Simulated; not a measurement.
One change: `CC(C)BN` becomes `C[CH](C)[AlH][NH2]`.

PBE0-D4/def2-TZVP geometries, multiplicity 1. Each molecule was computed in one conformer, which needn't be the lowest.

| property | `CC(C)BN` |
| --- | --- |
| LUMO energy (PBE0/def2-TZVPP) / eV | 0.67 |
| HOMO energy (PBE/def2-TZVPP) / eV | -6.59 |
| LUMO energy (ωB97M-V/def2-TZVPP) / eV | 2.31 |
| LUMO energy (B3LYP/def2-TZVPP) / eV | 0.43 |
| HOMO–LUMO gap (B3LYP/def2-TZVPP) / eV | 8.20 |
| HOMO energy (PBE0/def2-TZVPP) / eV | -7.94 |

(1) Give the same properties after the change, and the shifts. (Estimate.)

Results:

(1) Computed: 
| property | `C[CH](C)[AlH][NH2]` | shift |
| --- | --- | --- |
| LUMO energy (PBE0/def2-TZVPP) / eV | -0.25 | -0.92 |
| HOMO energy (PBE/def2-TZVPP) / eV | -5.84 | 0.75 |
| LUMO energy (ωB97M-V/def2-TZVPP) / eV | 1.30 | -1.01 |
| LUMO energy (B3LYP/def2-TZVPP) / eV | -0.47 | -0.90 |
| HOMO–LUMO gap (B3LYP/def2-TZVPP) / eV | 6.42 | -1.78 |
| HOMO energy (PBE0/def2-TZVPP) / eV | -7.07 | 0.87 |

With PBE0 the HOMO rises by 0.87 eV and the LUMO falls by 0.92 eV, so the gap narrows by about 1.79 eV. PBE moves the HOMO by 0.75 eV and ωB97M-V by 0.96 eV.

B3LYP here is the variant with VWN-RPA as its local correlation; programs differ in this.

Positive LUMOs are unbound, so they and the gaps depend on the basis.

Wall-clock times of runs on species here (15 atoms): PBE0-D4/def2-TZVPP single point (2 runs), 3.3 to 7 s each on 2 to 4 threads, plus one NVIDIA H100 GPU for one of the runs; PBE0-D4/def2-TZVP vibrational analysis (2 runs), 3.3 to 3.7 min each on 2 to 4 threads, plus one NVIDIA H100 GPU for one of the runs. They ran on AMD EPYC 7R13 or Arm Neoverse V1. The hosts and some GPUs were shared with other jobs. The program was a development build.
